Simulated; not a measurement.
Method: PBE-D3(BJ)/def2-SVP run with an electronic-structure code. Isolated molecules, 0 K electronic values unless said otherwise.  In the def2 sets, heavy atoms carry core potentials.

Reference species: drum (HSn)5(methylSn)O6(HCO2)6 (neutral, multiplicity 1).

The LUMO is -2.51 eV and the HOMO comes out as -6.66 eV. The HOMO–LUMO gap is 4.15 eV.

After one change: the LUMO hardly moves; the HOMO increases to -6.23 eV; the HOMO–LUMO gap drops by 0.44 eV.

### Question
What was changed between the two runs? The new species is one of these.
A) drum (HSn)5(n-butylSn)O6(HCO2)6
B) drum (HSn)5(benzylSn)O6(HCO2)6
C) drum (HSn)5(allylSn)O6(HCO2)6
D) drum (HSn)5(tert-butylSn)O6(HCO2)6

### Answer
D, drum (HSn)5(tert-butylSn)O6(HCO2)6
